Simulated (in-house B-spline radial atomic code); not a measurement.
Whole-atom quantities along the 35-electron series, configuration [Ar] 3d10 4s2 4p5. Breit and QED terms are first order and not part of the total energy; the density at the nucleus is averaged over the nuclear charge. Computed with a radial B-spline atomic code at the basis-set limit: Dirac-Hartree-Fock, average of the configuration, finite nuclei.

```csv
ion,Z,E/Z² (Eh),Σ<r²> (bohr²),n(0)/Z³ (bohr⁻³),Lamb diamagnetic shielding (ppm),repulsion over attraction,Breit energy (eV),self-energy (eV),vacuum polarisation (eV),Dirac less non-relativistic energy (Eh)
Ta38+,73,-2.767,2.195,3.1096,8374.53,0.088423,428.63,362.47,-64.385,-816.99
W39+,74,-2.7797,2.1117,3.2323,8534.61,0.087172,448.97,381.89,-68.816,-868.66
Re40+,75,-2.7924,2.0328,3.364,8696.59,0.085945,470.01,402.19,-73.526,-922.97
Os41+,76,-2.805,1.9581,3.4936,8860.51,0.084741,491.75,423.38,-78.517,-979.98
Ir42+,77,-2.8176,1.8872,3.643,9026.55,0.083559,514.23,445.5,-83.836,-1039.89
Pt43+,78,-2.8301,1.8199,3.7919,9194.67,0.082398,537.45,468.6,-89.473,-1102.73
Au44+,79,-2.8427,1.7559,3.9528,9365.05,0.081258,561.45,492.72,-95.468,-1168.68
Hg45+,80,-2.8553,1.695,4.1172,9537.7,0.080139,586.23,517.91,-101.83,-1237.82
Tl46+,81,-2.8678,1.6371,4.2959,9712.79,0.079037,611.82,544.21,-108.59,-1310.33
Pb47+,82,-2.8804,1.5819,4.4798,9890.36,0.077955,638.23,571.67,-115.77,-1386.31
Bi48+,83,-2.893,1.5292,4.6758,10070.6,0.07689,665.5,600.33,-123.4,-1465.92
Po49+,84,-2.9057,1.4789,4.874,10253.4,0.075843,693.64,630.26,-131.5,-1549.27
At50+,85,-2.9184,1.4309,5.111,10439.3,0.07481,722.69,661.49,-140.15,-1636.69
Rn51+,86,-2.9311,1.385,5.2824,10627.5,0.073798,752.62,694.06,-149.19,-1727.79
Fr52+,87,-2.9439,1.3411,5.5314,10819.4,0.072797,783.54,728.08,-158.94,-1823.5
Ra53+,88,-2.9568,1.2991,5.784,11014.3,0.071811,815.42,763.61,-169.28,-1923.59
```

Problem. With what power of Z does the column «vacuum polarisation (eV)» change over this range?

Solution. A fit of the logarithm of its size against log Z from Z = 73 to 88 has slope 5.17.

Cost: 32 timed runs behind this needed 0.04 to 1.2 s of wall time each (median 0.35 s), on one thread (processor not recorded).
